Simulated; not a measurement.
Al3+, configuration [Ne].

Calculated with a radial shooting solver on a logarithmic mesh with Libxc functionals: scalar-relativistic Kohn-Sham, LDA (Slater exchange, Perdew-Wang correlation), spin-unpolarised, spherical densities, finite nucleus; Fermi nuclear charge, rms radius 3.061 fm.

Energy parts (eV):
part                      energy
total                  -6525.145
kinetic                 6531.516
electron-nucleus      -15283.364
Hartree                 2682.669
exchange-correlation    -455.967

Orbitals (lengths in bohr, moments of r in powers of bohr; r(90%) holds 90 % of the orbital's charge):
orbital  occ.  eigenvalue (eV)  r(90%)  <1/r>
1s          2        -1539.890   0.216  12.59
2s          2        -142.0093   0.989  2.341
2p          6        -104.2218    1.01  2.224

The highest occupied level is 2p at -104.22 eV. The electron density at the nucleus is 1485 e/bohr^3 (large components only). Summed over all electrons, <r^2> = 3.688 bohr^2, which gives a Langevin (diamagnetic) susceptibility term of -2.92 x 10^-6 cm^3/mol. The density falls to 0.001 e/bohr^3 at r = 1.98 bohr.

The run behind this took 0.03 s of wall time on one thread (processor not recorded).
